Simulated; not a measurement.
Values are calculated unless marked as measured or tabulated.
Fr+, configuration [Rn]. Level of theory: scalar-relativistic Kohn-Sham, r2SCAN, spin-polarised, spherical densities, finite nucleus; meta-GGA in the generalised Kohn-Sham scheme; Fermi nuclear charge, rms radius 5.6951 fm (a radial shooting solver on a logarithmic mesh with Libxc functionals).

Normalised radial functions P(r) = r R(r), r in bohr:

```
   r/bohr * 5d, o 6s, + 6p (the largest magnitude, 1.13, reaches the edge; | marks zero, & curves that meet)
 0.001918                             & o
 0.002216                             & o
 0.002579                             & o
 0.003003                             & o
 0.003468                             & o
 0.004037                             & o
   0.0047                             &  o
 0.005428                             &  o
 0.006319                             *+ o
 0.007356                             *+o
 0.008563                             *+o
  0.00989                             *+o
  0.01151                             *+o
   0.0134                             *o+
  0.01548                             o*+
  0.01802                             o*+
  0.02098                            o|* +
  0.02423                           o | *+
   0.0282                          o  | *+
  0.03283                         o   |  &
  0.03822                         o   |  +*
  0.04415                         o   | +  *
  0.05139                          o  | +   *
  0.05983                           o |+      *
   0.0691                            +o        *
  0.08044                           + | o       *
  0.09364                          +  |   o     *
   0.1081                         +   |    o   *
   0.1259                         +   |    o *
   0.1466                          +  |   &
   0.1706                            +*o
   0.1971                        * o  |+
   0.2294                   *   o     |   +
   0.2671               *     o       |     +
   0.3084               *      o      |     +
   0.3591                 *        o  |   +
    0.418                       *     |+o
   0.4827                         +   | *    o
    0.562                      +      |          &
   0.6542                    +        |          o       *
   0.7616                     +       |      o                 *
   0.8796                        +    o                          *
    1.024                     o       |+                        *
    1.192              o              |      +              *
    1.377         o                   |            +    *
    1.603        o                    |           *    +
    1.866         o                   |       *          +
    2.155             o               |    *            +
    2.509                 o           | *             +
     2.92                     o       |*          +
      3.4                         o   *        +
    3.926                           o *     +
    4.571                            o*  +
    5.321                             & +
    6.146                             &+
    7.154                             &
```

5d: eigenvalue -64.152 eV, 2 radial nodes at r = 0.169, 0.470 bohr, <r> = 1.03 bohr, 90 % of the charge inside 1.52 bohr. 6s: eigenvalue -34.470 eV, 5 radial nodes at r = 0.0170, 0.0690, 0.177, 0.394, 0.882 bohr, <r> = 1.77 bohr, 90 % of the charge inside 2.55 bohr. 6p: eigenvalue -17.816 eV, 4 radial nodes at r = 0.0641, 0.183, 0.427, 1.01 bohr, <r> = 2.23 bohr, 90 % of the charge inside 3.25 bohr.

Cost: the calculation behind this took 0.31 s on one thread (processor not recorded).
